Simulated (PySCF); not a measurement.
## Vertical ionisation of several complexes

Computed with PySCF 2.14.0, PBE, def2-SVP on the ligands and scalar-relativistic core potentials on the metal (def2; Stuttgart 1997 for actinides; CRENBL for Ra), no spin-orbit coupling, vacuum. One electron is taken off at the relaxed geometry; the lower of the one or two spin states computed is given. Charges are Mulliken's.

```json
{"compound": "Tl(CH3)3", "state": "singlet", "point group": "C1", "M–first ligand (Å)": "2.261", "ionisation energy (eV)": "8.38", "−ε(HOMO) (eV)": "5.57", "state after": "doublet", "change of charge on M (e)": "0.14", "spin on M after (e)": "0.19"}
{"compound": "BiCl5", "state": "singlet", "point group": "C4v", "M–first ligand (Å)": "2.489", "ionisation energy (eV)": "10.14", "−ε(HOMO) (eV)": "7.52", "state after": "doublet", "change of charge on M (e)": "0.03", "spin on M after (e)": "-0.04"}
{"compound": "ReO2F2", "state": "doublet", "point group": "C2v", "M–first ligand (Å)": "1.705", "ionisation energy (eV)": "9.74", "−ε(HOMO) (eV)": "6.13", "state after": "singlet", "change of charge on M (e)": "0.37", "spin on M after (e)": "0.00"}
{"compound": "Ra(OH)2(NH3)", "state": "singlet", "point group": "C1", "M–first ligand (Å)": "2.383", "ionisation energy (eV)": "7.23", "−ε(HOMO) (eV)": "4.20", "state after": "doublet", "change of charge on M (e)": "0.48", "spin on M after (e)": "0.01"}
```

(1) What follows for compound BiH5, state singlet, point group D3h, M–first ligand (Å) 1.851?

One start shape was tried for each compound. Distances are means of the shortest metal–ligand contacts. Small gap, closed shell not tested for a spin-broken solution: BiCl5. Open shells may have lower solutions than those found. Not shown here to be minima: Tl(CH3)3. Unstable modes were found for BiCl5.

Results:

(1) ionisation energy (eV): 8.07, −ε(HOMO) (eV): 5.15, state after: doublet, change of charge on M (e): 0.00, spin on M after (e): -0.14.

Timing: 15 timed runs behind this (inputs of 5 to 13 atoms) needed 1.2 s to 2.2 min of wall time each (median 13 s), on 2 threads of various Arm Neoverse and Intel Xeon processors. The hosts were shared, so the times are rough.
